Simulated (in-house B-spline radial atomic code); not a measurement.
Whole-atom quantities along the 83-electron series, configuration [Xe] 4f14 5d10 5f3 6s2. Breit and QED terms are first order and not part of the total energy; the density at the nucleus is averaged over the nuclear charge. Computed with a radial B-spline atomic code at the basis-set limit: Dirac-Hartree-Fock, average of the configuration, finite nuclei.

For ions that NIST doesn't list, the configuration is carried over from the isoelectronic series.

```csv
ion,Z,E/Z² (Eh),Σ<r²> (bohr²),n(0)/Z³ (bohr⁻³),Lamb diamagnetic shielding (ppm),repulsion over attraction,Breit energy (eV),vacuum polarisation (eV),Dirac less non-relativistic energy (Eh)
Cf15+,98,-3.4357,19.364,9.4347,15519.5,0.12601,1254.97,-317.99,-3242.88
Es16+,99,-3.4566,18.426,9.9477,15810,0.12464,1303.32,-338.89,-3409.04
Fm17+,100,-3.4777,17.564,10.461,16105.9,0.12325,1353.19,-361.09,-3582.48
Md18+,101,-3.4989,16.767,11.043,16408.3,0.12186,1404.7,-384.94,-3764.04
No19+,102,-3.5203,16.028,11.666,16717.2,0.12046,1457.89,-410.46,-3953.82
Lr20+,103,-3.5418,15.342,12.268,17032,0.11907,1512.74,-437.48,-4151.69
Rf21+,104,-3.5635,14.702,12.976,17354.8,0.11766,1569.45,-466.69,-4359.02
Db22+,105,-3.5854,14.103,13.733,17685.2,0.11624,1628.02,-497.97,-4575.76
Sg23+,106,-3.6075,13.543,14.545,18023.6,0.11482,1688.53,-531.5,-4802.35
Bh24+,107,-3.6299,13.017,15.415,18370.5,0.1134,1751.05,-567.46,-5039.24
Hs25+,108,-3.6525,12.522,16.38,18727,0.11196,1815.7,-606.22,-5287.21
Mt26+,109,-3.6753,12.056,17.269,19090.8,0.11054,1882.38,-647.03,-5545.19
Ds27+,110,-3.6984,11.616,18.27,19465.2,0.1091,1951.37,-691.08,-5815.33
Rg28+,111,-3.7219,11.2,19.433,19851.7,0.10765,2022.85,-738.95,-6098.68
Cn29+,112,-3.7457,10.806,20.625,20248.7,0.1062,2096.74,-790.08,-6394.53
Fl31+,114,-3.7943,10.078,23.302,21079.7,0.10329,2252.48,-904.43,-7028.04
Mc32+,115,-3.8192,9.7417,24.858,21516.3,0.10181,2334.66,-968.75,-7367.69
Lv33+,116,-3.8445,9.4215,26.454,21966.2,0.10034,2419.73,-1037.54,-7722.44
Ts34+,117,-3.8703,9.1165,28.232,22432.6,0.098848,2508.06,-1112.19,-8094.47
Og35+,118,-3.8966,8.8257,30.153,22915.6,0.097353,2599.72,-1192.82,-8484.16
```

**Question.** With what power of Z does the column «Σ<r²> (bohr²)» change over this range?

**Answer.** A fit of the logarithm of its size against log Z from Z = 98 to 118 has slope -4.20. Unscreened non-relativistic hydrogenic orbitals would give -2.

Timing: 40 timed runs behind this took 0.08 to 2.4 s of wall time each (median 0.39 s), on one thread (processor not recorded).
